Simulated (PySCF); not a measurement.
**Spinor energies of Mt⁹¹⁺ (meitnerium, charge +91)**

Start: [Ar]. Calculated with PySCF 2.14 in an uncontracted even-tempered set (17 s from 43 bohr⁻², ratio 2.4; 15 p from 55 bohr⁻², ratio 2.4; 4 d from 190 bohr⁻², ratio 2.6; 4 f from 290 bohr⁻², ratio 2.6): generalised Hartree-Fock with the X2C-1e Hamiltonian and a Gaussian nucleus; one run each with spin-orbit coupling (SO) switched off, then screened by Boettger's factors.

```
spinor shell  electrons  ε, spin-free (eV)  ε, screened SO (eV)  weight of nominal j (screened SO)  rms radius, screened SO (bohr)
       1s1/2          2          -187784.7            -187548.6                              1.000                          0.0114
       2s1/2          2           -44907.4             -44836.3                              1.000                          0.0464
       2p1/2          2           -36613.7             -43846.7                              1.000                          0.0380
       2p3/2          4           -36613.7             -34454.5                              1.000                          0.0497
       3s1/2          2           -17512.3             -17491.7                              1.000                           0.115
       3p1/2          2           -15153.6             -17085.4                              1.000                           0.108
       3p3/2          4           -15153.6             -14547.7                              1.000                           0.127
```

```csv
quantity,spin-free,screened SO
E (hartree),-32060.01702,-32341.38996
M_J,0,0
⟨J²⟩,0.000,0.000
⟨L²⟩,0.000,0.375
⟨S²⟩,0.000,0.375
```

Breit and QED terms are absent; they matter most for the inner s and p1/2 levels.

Densities and radii are taken from the X2C orbitals without a picture-change correction, which distorts them close to the nucleus.

Without spin-orbit coupling the j labels of p, d and f shells carry no meaning; the spin-free column gives the mean over the occupied spinors of each nl shell.
